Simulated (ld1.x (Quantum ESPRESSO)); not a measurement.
**Mg (Z = 12): excitation energies, all-electron against PAW**

```json
{
  "Element": "magnesium (Mg)",
  "Generator": "ld1.x (Quantum ESPRESSO) 7.5",
  "Type": "PAW",
  "Functional": "PBEsol",
  "Relativity": "scalar-relativistic",
  "Frozen core": "[He]",
  "Valence charge": "10",
  "Reference configuration": "2s2 2p6 3s2 3p0",
  "Partial waves": "2s (bound): rcut 1.35, rcutus 1.55 bohr; 3s (bound): rcut 1.35, rcutus 1.55 bohr; 2p (bound): rcut 1.05, rcutus 1.10 bohr; 3p (bound, empty): rcut 1.05, rcutus 1.10 bohr; 3d channel at -0.2 Ry: rcut 0.90, rcutus 1.25 bohr; 3d channel at 1.9 Ry: rcut 0.90, rcutus 1.25 bohr",
  "Local potential": "all-electron potential smoothed inside 0.90 bohr (lloc = -1)",
  "Core correction": "a·sin(br)/r model core inside 0.55 bohr",
  "Augmentation charge": "PSQ, radius 0.95 bohr"
}
```

Energies are relative to the spin-unpolarised reference configuration 2s2 2p6 3s2 3p0; without spin polarisation the order of configurations can differ from experiment. Not all tests gave a result: test run stopped at test 5 of 7 (negative norm?). The frozen-core shift is the all-electron ΔE with the core orbitals held at their reference shape minus the fully relaxed ΔE.

Its overlap operator is not positive definite in a basis up to 400 Ry (lowest eigenvalue s -0.45), so the file is unfit for use: the generalised eigenproblem breaks down once the basis is large enough, and its test numbers describe a broken file.

```json
{"valence configuration": "2s2 2p6 3s1 3p0", "charge": "+1", "ΔE all-electron (eV)": "7.920", "error AE − PS (meV)": "+0.7", "frozen-core shift (meV)": "0.0"}
{"valence configuration": "2s2 2p6 3s0 3p0", "charge": "+2", "ΔE all-electron (eV)": "22.737", "error AE − PS (meV)": "-0.1", "frozen-core shift (meV)": "0.0"}
{"valence configuration": "2s2 2p6 3s1.5 3p0", "charge": "+0.5", "ΔE all-electron (eV)": "3.129", "error AE − PS (meV)": "+0.1", "frozen-core shift (meV)": "0.0"}
{"valence configuration": "2s2 2p6 3s1 3p1", "charge": "0", "ΔE all-electron (eV)": "3.474", "error AE − PS (meV)": "+0.3", "frozen-core shift (meV)": "0.0"}
```

Levels in the configuration 2s2 2p6 3s0 3p0:

```json
{"level": "2s", "all-electron (eV)": "-99.656", "pseudo (eV)": "-99.659"}
{"level": "2p", "all-electron (eV)": "-66.576", "pseudo (eV)": "-66.579"}
```

The ghost test of this file was not conclusive.

The calculation behind this took 2.1 s of wall time on one thread (processor not recorded).
